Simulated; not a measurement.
Results of a calculation; reference values are marked as such.
All-electron atom: Cn in [Rn] 5f14 6d10 7s2 (a chosen configuration; the ground configuration is not known).

Code: a radial shooting solver on a logarithmic mesh with Libxc functionals. Model: scalar-relativistic Kohn-Sham, r2SCAN, spin-polarised, spherical densities, finite nucleus; meta-GGA in the generalised Kohn-Sham scheme; Fermi nuclear charge, rms radius 6.07 fm (estimated from 0.836 A^(1/3) + 0.57 fm).

Energy parts (hartree):
| part | energy |
|---|---|
| total | -46915.1857 |
| kinetic | 62086.9283 |
| electron-nucleus | -125042.0253 |
| Hartree | 16722.0015 |
| exchange-correlation | -682.0902 |

Orbitals (lengths in bohr, moments of r in powers of bohr; r(max) is where P^2 peaks):
orbital  occ.  eigenvalue (hartree)    r(max)   <1/r>
1s          2             -7068.276  0.005268   187.1
2s          2             -1440.363   0.03428   44.20
2p          6             -1082.117   0.03184   31.38
3s          2             -386.5167   0.09929   15.75
3p          6             -290.7513    0.1079   12.29
3d         10             -232.4280   0.08954   11.04
4s          2             -110.5204    0.2203   6.872
4p          6             -79.48582    0.2465   5.591
4d         10             -57.20275    0.2494   4.995
4f         14             -36.54296    0.2105   4.628
5s          2             -28.51853    0.4402   3.235
5p          6             -18.27747    0.5037   2.650
5d         10             -10.15763    0.5536   2.267
5f         14              -2.70565    0.6118   1.829
6s          2              -5.05085    0.8739   1.473
6p          6              -2.30013     1.062   1.125
6d         10              -0.30894     1.389  0.7476
7s          2              -0.35328     2.070  0.5246

The highest occupied level is 6d at -8.407 eV. The density falls to 0.001 e/bohr^3 at r = 4.27 bohr. Summed over all electrons, <r^2> = 77.53 bohr^2, which gives a Langevin (diamagnetic) susceptibility term of -61.4 x 10^-6 cm^3/mol. The electron density at the nucleus is 4.052e+07 e/bohr^3 (large components only).

Run time: the run behind this needed 0.3 s (wall time) on one thread (processor not recorded).
